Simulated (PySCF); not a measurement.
All of these have the formula C5H4FN. The calculation used PySCF 2.14.0, density-fitted response routines, TDDFT wB97X-D/def2-SVPD, vertical, gas phase, core orbitals frozen in the response. Geometries: PBE0-D3(BJ)/def2-SVP; one conformer of each isolated species. Triplets are in the Tamm–Dancoff approximation.

Question: Rank by computed HOMO–LUMO gap, lowest first.
A. `[H]/N=C\C(F)=C\C#C`
B. `c1(cccnc1)F`
C. `N#CC#CCCF`
D. `C#C[C@H](C#N)CF`

Answer: A (8.34 eV), B (10.03 eV), C (10.64 eV), D (12.13 eV).

```tsv
SMILES	gap (eV)	LUMO (eV)	HOMO (eV)	first f ≥ 0.01 (nm)	T1 (eV)	S1 (eV)	S1 mainly
[H]/N=C\C(F)=C\C#C	8.34	-0.72	-9.06	263	–	4.45	H-1→L (81%)
Fc1cccnc1	10.03	0.58	-9.45	227	4.33	5.01	H-1→L (98%)
N#CC#CCCF	10.64	0.22	-10.42	155	–	5.10	H→L (74%)
C#C[C@H](C#N)CF	12.13	1.62	-10.51	156	–	6.54	H→L (40%)
```

H and L stand for HOMO and LUMO; a dash means that no computed state gives the value.

Time and hardware: 4 timed runs behind this (TDDFT wB97X-D/def2-SVPD; inputs of 11 atoms) took 22 s to 2.6 min of wall time each, on one thread of Arm Neoverse V1 or Arm Neoverse V2 (where recorded). Some hosts were shared with other jobs, which can slow a run.
